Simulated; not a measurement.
Program: an electronic-structure code.

The input (input.yaml):

```yaml
accuracy: low
crystal:
  lattice:
    - [6.933382, 0.0, 0.0]
    - [0.0, 6.933382, 0.0]
    - [0.0, 0.0, 6.933382]
  atoms:
    - { symbol: O, position: [0.85703029, 0.96480482, 0.79518534] }
    - { symbol: H, position: [0.9540559, 1.0729816, 0.7654921] }
    - { symbol: H, position: [0.9490111, 0.85231377, 0.81708605] }
    - { symbol: O, position: [0.19513245, 1.03564263, 0.2245372] }
    - { symbol: H, position: [0.2972954, 0.94824741, 0.17707573] }
    - { symbol: H, position: [0.14441788, 0.97599415, 0.34735288] }
    - { symbol: O, position: [0.05891525, 0.270474, 0.78691772] }
    - { symbol: H, position: [0.0662611, 0.30709177, 0.65053669] }
    - { symbol: H, position: [0.18933867, 0.29784998, 0.82738158] }
    - { symbol: O, position: [0.76484817, 0.30195921, 0.02222965] }
    - { symbol: H, position: [0.84784022, 0.3899105, -0.04031186] }
    - { symbol: H, position: [0.79424306, 0.1658103, 0.0054103] }
    - { symbol: O, position: [0.61986854, 0.34629767, 0.40591138] }
    - { symbol: H, position: [0.63226026, 0.39028557, 0.25777456] }
    - { symbol: H, position: [0.59639336, 0.21086334, 0.41568543] }
    - { symbol: O, position: [0.41413359, 0.42663115, 0.8252535] }
    - { symbol: H, position: [0.42527425, 0.39807723, 0.68852325] }
    - { symbol: H, position: [0.54192158, 0.39448626, 0.86998533] }
    - { symbol: O, position: [0.03835647, 0.34887956, 0.42570761] }
    - { symbol: H, position: [-0.09307005, 0.3616594, 0.38687756] }
    - { symbol: H, position: [0.09928482, 0.26553787, 0.34227656] }
    - { symbol: O, position: [0.42780624, 0.77354031, 1.04874647] }
    - { symbol: H, position: [0.43175644, 0.84157519, 0.92631521] }
    - { symbol: H, position: [0.31852465, 0.68888838, 1.05421694] }
    - { symbol: O, position: [0.62992989, 0.904852, 0.52249292] }
    - { symbol: C, position: [0.44606858, 0.85448926, 0.55272224] }
    - { symbol: O, position: [0.33761816, 0.89545296, 0.68774708] }
    - { symbol: H, position: [0.69176487, 0.94261747, 0.65497145] }
    - { symbol: H, position: [0.37910217, 0.76384777, 0.43726229] }
basis:
  ecutwfc: 420.0
kpoints:
  mp_grid: { grid: [1, 1, 1] }
hamiltonian:
  xc: pbesol
scf:
  occupations: { method: fermi_dirac, width: 0.05 }
  lower_state_search: "off"
  max_iter: 2
md:
  timestep: 0.5
  n_steps: 25
  ensemble: nvt_langevin
  temperature: 500.0
  initial_velocities: maxwell_boltzmann
  seed: 8548
  friction: 0.005
```

Launched with:

```bash
$ dft run input.yaml --threads 1 --pin off --max-ram 3072MiB --backend cpu --events-out ev --progress --plain --runs-dir out
```

Task: Does this input run?

Result: The calculation stopped without meeting its thresholds.

```
[...]
Error: did not converge after 2 iterations: dr2 = 1.58e-2 (threshold 2.90e-8), under the density mixer `msr1`, which `scf.mixing.algorithm: auto` chose by the deck's other keys (type `scf.mixing.algorithm: msr1` to keep it); raise `scf.max_iter`, which need not help a stalled SCF, or adjust the mixing (`scf.mixing`) or, under a smearing, its width (`scf.occupations.width`, in either direction: another width is another result); this run sums exchange and correlation on more points than the dense …
```

The run behind this (29 atoms in its input, 2 SCF iterations) lasted 0.86 s of wall time on one thread of AMD EPYC 9B14 (Zen 4), with a peak memory of 0.4 GiB. The host was shared, so the time is rough. The program was a development build.
